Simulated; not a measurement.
All-electron atom: No98+ in 1s1 2s2 3d1 (not the ground configuration). All-electron calculation, Dirac Kohn-Sham, SOGGA, spin-unpolarised, spherical densities, finite nucleus; open shells are shared between the two j in proportion to 2j + 1; Fermi nuclear charge, rms radius 5.9 fm (estimated from 0.836 A^(1/3) + 0.57 fm). Program: a radial shooting solver on a logarithmic mesh with Libxc functionals.

Normalised radial functions P(r) = r R(r) (large component), r in bohr:

r	3d3/2	3d5/2
0.0004929	0.0002	0.0000
0.0006734	0.0003	0.0000
0.00092	0.0006	0.0001
0.001257	0.0012	0.0003
0.001717	0.0023	0.0006
0.002346	0.0045	0.0015
0.003205	0.0090	0.0036
0.004378	0.0181	0.0086
0.005981	0.0369	0.0202
0.008171	0.0753	0.0465
0.01116	0.1525	0.1042
0.01513	0.2977	0.2207
0.02067	0.5714	0.4539
0.02824	1.0365	0.8729
0.03858	1.7292	1.5312
0.0527	2.5582	2.3692
0.072	3.2000	3.0904
0.09836	3.1738	3.1943
0.1344	2.2868	2.4030
0.1836	1.0630	1.1716
0.2508	0.2708	0.3154
0.3426	0.0303	0.0377

3d3/2: eigenvalue -15458.3 eV, 0 radial nodes, <r> = 0.0979 bohr, 90 % of the charge inside 0.150 bohr. 3d5/2: eigenvalue -14968.9 eV, 0 radial nodes, <r> = 0.103 bohr, 90 % of the charge inside 0.156 bohr.

The calculation behind this needed 0.03 s (wall time) on one thread (processor not recorded).
